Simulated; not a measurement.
Ionisation ladder of astatine, from At LXVII to At LXXXV. Each ion is in the ground configuration listed by NIST, and IE = E(next ion) - E(this ion), with E = 0 for the bare nucleus. All-electron calculation, scalar-relativistic Kohn-Sham, exchange-only LDA, spin-polarised, spherical densities, point nucleus; open shells are filled with parallel spins first (spin-orbit coupling, left out, can overturn this in heavy ions). Program: a radial shooting solver on a logarithmic mesh with Libxc functionals.

species     configuration  E (hartree)  IE, Delta-SCF (eV)  -e(HOMO) (eV)     HOMO  <r> HOMO (bohr)  IE, NIST (eV)    kind  error (eV)
At LXVII         [Ar] 3d1  -17981.8532              7488.5         7410.7    3d up            0.139           7570  theory       -81.5
At LXVIII            [Ar]  -17706.6551              8223.2         8156.4       3p            0.156           8030  theory      +193.2
At LXIX      [Ne] 3s2 3p5  -17404.4581              8366.9         8300.5  3p down            0.155           8180  theory      +186.9
At LXX       [Ne] 3s2 3p4  -17096.9806              8508.3         8443.1  3p down            0.155           8330  theory      +178.3
At LXXI      [Ne] 3s2 3p3  -16784.3062              8693.4         8624.4    3p up            0.154           8480  theory      +213.4
At LXXII     [Ne] 3s2 3p2  -16464.8300              8840.1         8771.4    3p up            0.153           9330  theory      -489.9
At LXXIII    [Ne] 3s2 3p1  -16139.9630              8984.5         8917.0    3p up            0.153           9500  theory      -515.5
At LXXIV         [Ne] 3s2  -15809.7895              9863.2         9802.0       3s            0.153           9830  theory       +33.2
At LXXV          [Ne] 3s1  -15447.3227             10023.8         9961.7    3s up            0.152           9990  theory       +33.8
At LXXVI             [Ne]  -15078.9551               21948          21764       2p           0.0577          21210  theory      +738.3
At LXXVII    [He] 2s2 2p5  -14272.3687               22338          22155  2p down           0.0575          21600  theory      +737.7
At LXXVIII   [He] 2s2 2p4  -13451.4744               22719          22541  2p down           0.0572          22030  theory      +689.2
At LXXIX     [He] 2s2 2p3  -12616.5599               23237          23046    2p up           0.0568          22420  theory      +817.2
At LXXX      [He] 2s2 2p2  -11762.6092               23637          23446    2p up           0.0565          25580  theory     -1943.1
At LXXXI     [He] 2s2 2p1  -10893.9707               24029          23843    2p up           0.0562          26090  theory     -2061.5
At LXXXII        [He] 2s2  -10010.9384               26797          26649       2s           0.0619          26730  theory       +66.5
At LXXXIII       [He] 2s1   -9026.1848               27201          27049    2s up           0.0617        27139.0  theory       +62.0
At LXXXIV            [He]   -8026.5649              108350         107744       1s           0.0152       107930.0  theory      +419.6
At LXXXV              1s1   -4044.7920              110064         109453    1s up           0.0151         109887  theory      +177.2

Reference values: NIST Atomic Spectra Database (exp. = measured, semi-emp. = semi-empirical, theory = theoretical value adopted there). Errors are taken from the NIST values before rounding. The ionisation energy per charge of the ion left behind rises most, in proportion, at At LXXXIV ([He]), from 327.72 to 1289.9 eV. Open shells are spherical and high-spin; term and fine-structure splittings are not resolved. Spin-orbit splitting is averaged out at the scalar-relativistic level. Nuclear size, the Breit interaction and QED, all absent here, shift the 1s and 2s values of heavy ions.

Timing: 19 timed runs behind this needed 0.03 to 0.14 s of wall time each (median 0.09 s), on one thread (processor not recorded).
